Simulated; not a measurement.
V4+, configuration [Ne] 3s2 3p5 3d1 4d1 (not the ground configuration).

Method: non-relativistic Kohn-Sham, LDA (Slater exchange, Perdew-Zunger correlation), spin-polarised, spherical densities, point nucleus; open shells are filled with parallel spins first; computed with a radial shooting solver on a logarithmic mesh with Libxc functionals.

Energy parts (hartree):
total: -935.29256
kinetic: 934.15218
electron-nucleus: -2173.00660
Hartree: 344.30662
exchange-correlation: -40.74477

Orbitals (lengths in bohr, moments of r in powers of bohr):
orbital  occ.  eigenvalue (hartree)     <r^2>      <r>   <1/r>
1s up       1             -197.9064  0.006054  0.06718   22.48
1s down     1             -197.8888  0.006053  0.06717   22.48
2s up       1             -24.48385    0.1147   0.3117   4.726
2s down     1             -24.44115    0.1145   0.3114   4.730
2p up       3             -21.10872   0.09331   0.2753   4.675
2p down     3             -21.06781   0.09307   0.2750   4.678
3s up       1              -4.93545    0.9566   0.9139   1.545
3s down     1              -4.82645    0.9637   0.9171   1.538
3p up       3              -3.98567     1.041   0.9459   1.448
3p down     2              -3.87898     1.051   0.9505   1.441
3d up       1              -2.47428     1.228    1.009   1.232
3d down     0              -2.37240     1.251    1.017   1.224
4s up       0              -1.63033     5.541    2.221  0.6113
4s down     0              -1.55517     5.564    2.224  0.6127
4p up       0              -1.37090     6.618    2.423  0.5569
4p down     0              -1.29542     6.709    2.436  0.5565
4d up       1              -0.98656     9.388    2.872  0.4637
4d down     0              -0.91533     9.884    2.941  0.4557

The highest occupied level is 4d up at -26.846 eV. The configuration is held as typed, so some empty levels lie below it. Virial ratio -V/T = 2.00122. Spin moment in Bohr magnetons: 3. Summed over all electrons, <r^2> = 18.56 bohr^2, which gives a Langevin (diamagnetic) susceptibility term of -14.7 x 10^-6 cm^3/mol.

The run behind this took 0.17 s on one thread (processor not recorded).
